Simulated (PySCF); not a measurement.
Two-component Hartree-Fock for Es⁸¹⁺ (einsteinium, charge +81)

Start: [Ar]. Calculated with PySCF 2.14 in an uncontracted even-tempered set (17 s from 34 bohr⁻², ratio 2.4; 15 p from 44 bohr⁻², ratio 2.4; 4 d from 150 bohr⁻², ratio 2.6; 4 f from 230 bohr⁻², ratio 2.6): generalised Hartree-Fock with the X2C-1e Hamiltonian and a Gaussian nucleus; one run each with spin-orbit coupling (SO) switched off, then screened by Boettger's factors.

```csv
spinor shell,electrons,"ε, spin-free (eV)","ε, screened SO (eV)",weight of nominal j (screened SO),"rms radius, screened SO (bohr)"
1s1/2,2,-146826.8,-146708.3,1.000,0.0136
2s1/2,2,-34260.6,-34225.2,1.000,0.0547
2p1/2,2,-29150.6,-33370.7,1.000,0.0454
2p3/2,4,-29150.6,-27743.8,1.000,0.0556
3s1/2,2,-13445.3,-13434.9,1.000,0.134
3p1/2,2,-11969.3,-13087.2,1.000,0.126
3p3/2,4,-11969.3,-11582.5,1.000,0.143
```

```tsv
quantity	spin-free	screened SO
E (hartree)	-25313.75130	-25450.09236
M_J	0	0
⟨J²⟩	0.000	0.000
⟨L²⟩	0.000	0.224
⟨S²⟩	0.000	0.224
```

Breit and QED terms are absent; they matter most for the inner s and p1/2 levels.

Densities and radii are taken from the X2C orbitals without a picture-change correction, which distorts them close to the nucleus.

Without spin-orbit coupling the j labels of p, d and f shells carry no meaning; the spin-free column gives the mean over the occupied spinors of each nl shell.
